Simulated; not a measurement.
Species: Mo4+. Configuration: [Kr] 4d2. Method: scalar-relativistic Kohn-Sham, exchange-only B88, spin-polarised, spherical densities, point nucleus; open shells are filled with parallel spins first (spin-orbit coupling, left out, can overturn this in heavy ions); computed with a radial shooting solver on a logarithmic mesh with Libxc functionals.

Unscreened Slater integrals over Kohn-Sham orbitals (hartree). They are taken over the spin-up orbitals.

| integral | value |
|---|---|
| F0(4d,4d) | 0.59122 |
| F2(4d,4d) | 0.30255 |
| F4(4d,4d) | 0.19984 |
| F0(4d,4p) | 0.65636 |
| F2(4d,4p) | 0.32790 |
| G1(4d,4p) | 0.41013 |
| G3(4d,4p) | 0.25200 |
| F0(4d,4s) | 0.67771 |
| G2(4d,4s) | 0.29818 |
| F0(4d,3d) | 0.79164 |
| F2(4d,3d) | 0.14905 |
| F4(4d,3d) | 0.064934 |
| G0(4d,3d) | 0.048940 |
| G2(4d,3d) | 0.055003 |
| G4(4d,3d) | 0.041373 |
| F0(4p,4p) | 0.75157 |
| F2(4p,4p) | 0.39708 |
| F0(4p,4s) | 0.78528 |
| G1(4p,4s) | 0.53412 |
| F0(4p,3d) | 0.97124 |
| F2(4p,3d) | 0.22666 |
| G1(4p,3d) | 0.073165 |
| G3(4p,3d) | 0.070622 |
| F0(4s,4s) | 0.82481 |
| F0(4s,3d) | 1.0495 |
| G2(4s,3d) | 0.087052 |
| F0(3d,3d) | 2.1952 |
| F2(3d,3d) | 1.0807 |
| F4(3d,3d) | 0.68648 |

Derived for the open shells (J is the average intra-shell exchange parameter used in DFT+U). 4d: Racah B = F2/49 - 5 F4/441 = 0.003909 hartree, C = 35 F4/441 = 0.01586 hartree, C/B = 4.06, F4/F2 = 0.661, J = (F2 + F4)/14 = 0.03589 hartree.

Run time: the calculation behind this needed 0.18 s of wall time on one thread (processor not recorded).
